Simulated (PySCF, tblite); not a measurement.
Isomers of C4H9OPSi2, one GFN2-xTB conformer each. Single-point energies are computed at PBE0/pcSseg-1 (PySCF, gas phase, no added dispersion term), electronic only.

**Question.** Rank them by PBE0/pcSseg-1 energy, lowest first (kcal/mol).
A. `[CH3:1][C:2](=[O:3])[C:4]#[C:5][Si@H:6]([SiH3:7])[PH2:8]` with C5–Si6–P8–H 59° and -33°
B. `[CH3:1][SiH2:2][PH:3][SiH2:4][C:5]#[C:6][CH:7]=[O:8]` with C1–Si2–P3–Si4 -77°, Si2–P3–Si4–C5 -163°

**Answer.** B (0.0), A (5.3).

As drawn, the higher has an Si–Si bond, which the lower lacks. GFN2-xTB itself gives, in the same order: 0.8, 0.0. GFN2-xTB puts CC(=O)C#C[Si@H]([SiH3])P lowest instead.

**Question.** Which frontier levels, dipoles and rotational constants go with these structures?

**Answer.** 
| SMILES | HOMO (eV, PBE0/pcSseg-1) | LUMO (eV) | dipole (D) | A, B, C (MHz) |
| --- | --- | --- | --- | --- |
| C[SiH2]P[SiH2]C#CC=O | -7.57 | -2.34 | 3.89 | 3993, 359.1, 345.7 |
| CC(=O)C#C[Si@H]([SiH3])P | -7.59 | -1.98 | 2.22 | 1576, 506.6, 412.7 |

**Question.** What happens when harmonic zero-point energies from GFN2-xTB frequencies are added?

**Answer.** 
```json
{"SMILES": "C[SiH2]P[SiH2]C#CC=O", "ZPE (kcal/mol)": "66.7", "electronic (kcal/mol)": "0.0", "with ZPE (kcal/mol)": "0.0"}
{"SMILES": "CC(=O)C#C[Si@H]([SiH3])P", "ZPE (kcal/mol)": "65.9", "electronic (kcal/mol)": "5.3", "with ZPE (kcal/mol)": "4.5"}
```

The zero-point energies span 0.8 kcal/mol. The order is unchanged.

Wall times with 17 atoms in the input: PBE0/pcSseg-1 NMR shielding in PySCF (2 runs), 64 to 83 s each. They ran on one thread of Arm Neoverse N1. Each time covers all that its run computed. The hosts were shared, so the times are rough.
